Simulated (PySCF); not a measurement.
HOMO–LUMO gap of the Kohn–Sham levels of molecules with a metal or metalloid centre, at PBE and at PBE0.

Values in eV, from PySCF. Where two bases are given, the first is that of PBE. PBE0 is a level with its own limits.

```json
[
 {"system": "In(H)2(NH2) singlet", "basis": "def2-TZVP", "PBE": "3.86", "PBE0": "5.81", "PBE − PBE0": "-1.96"},
 {"system": "C[Si](C)(O)/C=C/[Si](O)(O)O singlet", "basis": "def2-SVP", "PBE": "4.71", "PBE0": "7.05", "PBE − PBE0": "-2.33"},
 {"system": "C[SiH2]/C=C/[Si](C)(O)O singlet", "basis": "def2-SVP", "PBE": "4.90", "PBE0": "7.19", "PBE − PBE0": "-2.28"},
 {"system": "Ge(Me)2(Et)(Vi) singlet", "basis": "def2-SVP", "PBE": "5.35", "PBE0": "7.54", "PBE − PBE0": "-2.19"},
 {"system": "In(Br)(Me)2 singlet", "basis": "def2-TZVP", "PBE": "4.16", "PBE0": "6.07", "PBE − PBE0": "-1.91"},
 {"system": "CO[Si](C#C[SiH3])(OC)OC singlet", "basis": "def2-SVP", "PBE": "5.11", "PBE0": "7.55", "PBE − PBE0": "-2.45"},
 {"system": "Mg(iPr)(SMe) singlet", "basis": "def2-TZVP", "PBE": "2.11", "PBE0": "3.86", "PBE − PBE0": "-1.76"},
 {"system": "Si(Cl)(H)(I)2 singlet", "basis": "def2-TZVP", "PBE": "4.16", "PBE0": "6.08", "PBE − PBE0": "-1.92"},
 {"system": "CO[Si](C)(OC)O[SiH3] singlet", "basis": "def2-SVP", "PBE": "6.08", "PBE0": "8.60", "PBE − PBE0": "-2.52"},
 {"system": "Si(Me)(Vi)2(OH) singlet", "basis": "def2-SVP", "PBE": "5.07", "PBE0": "7.24", "PBE − PBE0": "-2.16"},
 {"system": "Si(OH)(OMe)(SMe)2 singlet", "basis": "def2-SVP", "PBE": "4.97", "PBE0": "7.18", "PBE − PBE0": "-2.21"},
 {"system": "Sn(OMe)2(SMe)2 singlet", "basis": "def2-SVP", "PBE": "2.82", "PBE0": "4.93", "PBE − PBE0": "-2.11"},
 {"system": "Ga(OMe)2(OiPr) singlet", "basis": "def2-SVP", "PBE": "4.58", "PBE0": "7.18", "PBE − PBE0": "-2.60"},
 {"system": "Sn(H)(Vi)3 singlet", "basis": "def2-SVP", "PBE": "5.10", "PBE0": "7.23", "PBE − PBE0": "-2.13"},
 {"system": "Al(H)(OMe)(NH2) singlet", "basis": "def2-TZVP", "PBE": "5.34", "PBE0": "7.53", "PBE − PBE0": "-2.18"},
 {"system": "C[Si](C)(C)[SiH2][SiH](Cl)Cl singlet", "basis": "def2-SVP", "PBE": "5.41", "PBE0": "7.34", "PBE − PBE0": "-1.93"},
 {"system": "Ge(OMe)2(SiH3)2 singlet", "basis": "def2-SVP", "PBE": "3.91", "PBE0": "6.09", "PBE − PBE0": "-2.17"},
 {"system": "B(H)(Me)2(OH2) singlet", "basis": "def2-TZVP", "PBE": "5.32", "PBE0": "7.59", "PBE − PBE0": "-2.27"},
 {"system": "Ge(I)(OH) singlet", "basis": "def2-TZVP", "PBE": "2.94", "PBE0": "4.70", "PBE − PBE0": "-1.76"},
 {"system": "Ge(Me)(SH)3 singlet", "basis": "def2-TZVP", "PBE": "4.35", "PBE0": "6.50", "PBE − PBE0": "-2.14"},
 {"system": "B(SiH3)3 singlet", "basis": "def2-TZVP", "PBE": "2.79", "PBE0": "4.83", "PBE − PBE0": "-2.04"},
 {"system": "Si(F)2(GeH3)2 singlet", "basis": "def2-TZVP", "PBE": "5.21", "PBE0": "7.10", "PBE − PBE0": "-1.89"},
 {"system": "Ge(F)(SH)3 singlet", "basis": "def2-TZVP", "PBE": "4.57", "PBE0": "6.80", "PBE − PBE0": "-2.23"},
 {"system": "Sn(SH)2 singlet", "basis": "def2-TZVP", "PBE": "2.98", "PBE0": "4.58", "PBE − PBE0": "-1.60"}
]
```

The mean difference from PBE0 is -2.11 eV (median -2.15) and the mean absolute one 2.11 eV (median 2.15); PBE lies above in 0 and below in 24 of 24 cases. It is closest for Sn(SH)2 singlet (-1.60), Mg(iPr)(SMe) singlet (-1.76), Ge(I)(OH) singlet (-1.76) and furthest off for Ga(OMe)2(OiPr) singlet (-2.60), CO[Si](C)(OC)O[SiH3] singlet (-2.52), CO[Si](C#C[SiH3])(OC)OC singlet (-2.45).
